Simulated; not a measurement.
All-electron calculation, Dirac Kohn-Sham, LDA (Slater exchange, Perdew-Wang correlation), spin-unpolarised, spherical densities, point nucleus; open shells fill j = l - 1/2 first. Program: a radial shooting solver on a logarithmic mesh with Libxc functionals. Each species is in its NIST ground configuration. Rank U2+, Cm2+, Th2+, Es2+, Ac2+, Am2+, Lr2+, No2+, Np2+, Pa2+, Md2+, Pu2+, Cf2+, Fm2+, Bk2+ by mean radius of the outermost orbital (bohr), largest first.

Answer. Ac2+ 3.68, Lr2+ 2.96, Th2+ 2.82, Pa2+ 2.75, U2+ 1.91, Np2+ 1.88, Pu2+ 1.84, Am2+ 1.81, Cm2+ 1.78, Bk2+ 1.75, Cf2+ 1.73, Es2+ 1.70, Fm2+ 1.68, Md2+ 1.66, No2+ 1.63.

Time and hardware: 30 timed runs behind this took 0.15 to 0.19 s of wall time each (median 0.17 s), on one thread (processor not recorded).
